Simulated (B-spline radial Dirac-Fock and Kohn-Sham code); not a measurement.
# What relativity does to the binding energies of Es

System: atomic einsteinium, configuration 1s2 2s2 2p6 3s2 3p6 3d10 4s2 4p6 4d10 4f14 5s2 5p6 5d10 5f11 6s2 6p6 7s2.

Both columns are ΔSCF binding energies of the configuration average from a radial atomic solver: non-relativistic Hartree-Fock with a point nucleus, and Dirac-Fock with a finite nucleus and the Coulomb interaction alone, averaged over the two j levels with weights 2j+1.

```
shell  Hartree-Fock (eV)  Dirac-Fock (eV)  shift (eV)  shift (%)
   1s           117632.4         139352.9   +21720.54     +18.46
   2s            20851.2          26935.0    +6083.75     +29.18
   2p            20196.9          22310.9    +2113.95     +10.47
   3s             5437.0           7023.0    +1586.05     +29.17
   3p             5112.7           5726.1     +613.43     +12.00
   3d             4513.0           4483.4      -29.63      -0.66
   4s             1454.6           1900.7     +446.15     +30.67
   4p             1299.7           1466.8     +167.06     +12.85
   4d             1011.9           1001.0      -10.85      -1.07
   5s              330.4            445.3     +114.83     +34.75
   5p              265.9            303.5      +37.63     +14.15
   5d              151.0            143.9       -7.10      -4.70
   5f              17.53             7.16      -10.37     -59.16
   6s              46.99            66.48      +19.49     +41.47
   6p              27.12            30.49       +3.37     +12.41
   7s               4.38             5.28       +0.89     +20.41
```

Relativity binds 1s, 2s, 2p, 3s, 3p, 4s, 4p, 5s, 5p, 6s, 6p, 7s more strongly, among those listed most of all 6s in relative terms, and 3d, 4d, 5d, 5f more weakly, because the contracted s and p shells screen the nucleus better.

Values without a named source are computed, but for edge energies of neutral atoms, which are taken from tables.
